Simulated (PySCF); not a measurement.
The aim was a calculation of H$_{4}$GeSe, singlet, geometry from GFN2-xTB with PySCF with CASSCF(6,5)/6-31G.

Here is a job for PySCF.
```python
from pyscf import gto, scf, mcscf
import numpy

mol = gto.Mole()
mol.atom = '''
    Ge   -1.06809361    0.37189054    0.10719486
    Se    1.09227655   -0.42050576   -0.12420499
    H    -1.29571974    1.58568278   -0.74626518
    H    -1.99218069   -0.71874003   -0.33211227
    H    -1.36794473    0.72759380    1.53459331
    H     1.69743785    0.80216221    0.33651800
'''
mol.basis = '6-31g'
mol.verbose = 4
mol.build()

mf = scf.RHF(mol)
mf.kernel()
mc = mcscf.CASSCF(mf, 5, 6)
mc.fix_spin_(ss=0.0)
mc.max_cycle_macro = 1
mc.kernel()
occ = numpy.linalg.eigvalsh(mc.fcisolver.make_rdm1(mc.ci, mc.ncas, mc.nelecas))[::-1]
ss = mc.fcisolver.spin_square(mc.ci, mc.ncas, mc.nelecas)[0]
print('natural occupations', occ.round(4), ' <S^2>', round(ss, 4))
```

The log (banner, timings and long lists left out):

```
******** <class 'pyscf.mcscf.mc1step.CASSCF'> ********
CAS (3e+3e, 5o), ncore = 32, nvir = 25
max_cycle_macro = 1
max_cycle_micro = 4
conv_tol = 1e-07
conv_tol_grad = None
orbital rotation max_stepsize = 0.02
orbital rotation threshold for CI restart = 0.01
augmented hessian ah_max_cycle = 30
augmented hessian ah_conv_tol = 1e-12
augmented hessian ah_linear dependence = 1e-14
augmented hessian ah_level shift = 1e-08
augmented hessian ah_start_tol = 2.5
augmented hessian ah_start_cycle = 3
augmented hessian ah_grad_trust_region = 3
kf_trust_region = 3
kf_interval = 4
ci_response_space = 4
ci_grad_trust_region = 3
with_dep4 0
natorb = False
canonicalization = True
sorting_mo_energy = False
ao2mo_level = 2
internal_rotation = False
******** <class 'pyscf.fci.addons.SpinPenaltyFCISolver'> ********
max. cycles = 50
conv_tol = 1e-08
davidson only = True
linear dependence = 1e-12
level shift = 0.001
max iter space = 12
nroots = 1
pspace_size = 400
spin = None
CASCI E = -4476.81595777681  S^2 = 0.0000000
Set conv_tol_grad to 0.000316228
macro iter   1 ( 21 JK    4 micro), CASSCF E = -4476.82316051929  dE = -7.20274248e-03  S^2 = 0.0000000
               |grad[o]|=0.0069  |grad[c]|=0.0137  |ddm|=0.0646  |maxRot[o]|= 0.29
1-step CASSCF not converged,   1 macro ( 21 JK   4 micro) steps
CASSCF canonicalization
Density matrix diagonal elements [1.99360673 1.98115514 1.99880984 0.01788413 0.00854416]
CASSCF energy = -4476.82316051929
CASCI E = -4476.82316051929  E(CI) = -7.00751874292473  S^2 = 0.0000000
natural occupations [1.9988 1.9949 1.9801 0.0205 0.0056]  <S^2> 0.0
```

Q: Find the mistake and give the fix.

A: max_cycle_macro is too small. The run doesn't converge: `1-step CASSCF not converged,   1 macro ( 21 JK   4 micro) steps`. Mend: leave the default.
```diff
 mc.fix_spin_(ss=0.0)
-mc.max_cycle_macro = 1
 mc.kernel()
```
The mended run converges to -4476.84361 Eh.
